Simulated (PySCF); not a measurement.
# [WO(CH3)5]− at several levels of theory

Computed with PySCF 2.14.0 (density fitting, no spin-orbit coupling) at the geometry relaxed with PBE:

```xyz
22
[WO(CH3)5]− (singlet)
W     0.1396   -0.0289    0.0805
O     1.6035   -0.1330    0.9943
C    -0.9352    1.3702    1.4626
H    -2.0214    1.4151    1.2218
H    -0.8438    1.0435    2.5207
H    -0.5429    2.4082    1.3856
C    -1.0827   -1.3753    1.3892
H    -0.8116   -2.4439    1.2454
H    -0.9483   -1.1267    2.4641
H    -2.1686   -1.2837    1.1617
C     1.4587   -0.0606   -1.7573
H     0.9535    0.0003   -2.7428
H     2.1739    0.7896   -1.6842
H     2.0513   -1.0031   -1.7331
C    -0.3798    1.7982   -1.1245
H    -0.4587    1.5880   -2.2135
H    -1.3099    2.3137   -0.7982
H     0.4486    2.5323   -1.0057
C    -0.5987   -1.7082   -1.2246
H    -0.6359   -1.4345   -2.3021
H     0.1194   -2.5545   -1.1387
H    -1.5947   -2.1066   -0.9302
```

| level | basis | state | HOMO (eV) | gap (eV) | charge on W1 (e) | dipole about the centre of mass (D) | largest force component (eV/Å) |
| --- | --- | --- | --- | --- | --- | --- | --- |
| PBE | W def2-SVP with ECP60, O def2-SVP, C def2-SVP, H def2-SVP | singlet | -0.93 | 3.58 | 0.74 | 0.76 | 0.02 |
| wB97X | the same | singlet | -4.49 | 10.09 | 1.02 | 1.03 | 1.27 |
| B3LYP | the same | singlet | -1.91 | 5.20 | 0.90 | 0.96 | 0.45 |
| TPSSh | the same | singlet | -1.52 | 4.53 | 0.91 | 0.87 | 0.35 |
| PBE | W def2-TZVP with ECP60, O def2-TZVP, C def2-TZVP, H def2-TZVP | singlet | -1.19 | 3.64 | 1.19 | 0.57 | 0.29 |

Charges are Mulliken's, which hang on the basis. The relaxation used the grid (50, 194), these runs (75, 302) or, all-electron (x2c bases, spin-free X2C Hamiltonian), (99, 590).

Question: What does HF with W def2-SVP with ECP60, O def2-SVP, C def2-SVP, H def2-SVP give here?

Answer: state singlet, HOMO (eV) -5.02, gap (eV) 11.94, charge on W1 (e) 1.43, dipole about the centre of mass (D) 1.68, largest force component (eV/Å) 2.02. Time: 6.8 s on 4 threads of Arm Neoverse V1 (shared host), from an already converged density.

In the first row's basis the gap widens with exact exchange: 3.6 eV for PBE (none); 4.5 to 5.2 eV for TPSSh, B3LYP (a fixed share); 10.1 to 11.9 eV for wB97X, Hartree–Fock (rising or full at long range).

No frequency check is given that shows the relaxed geometry to be a minimum.
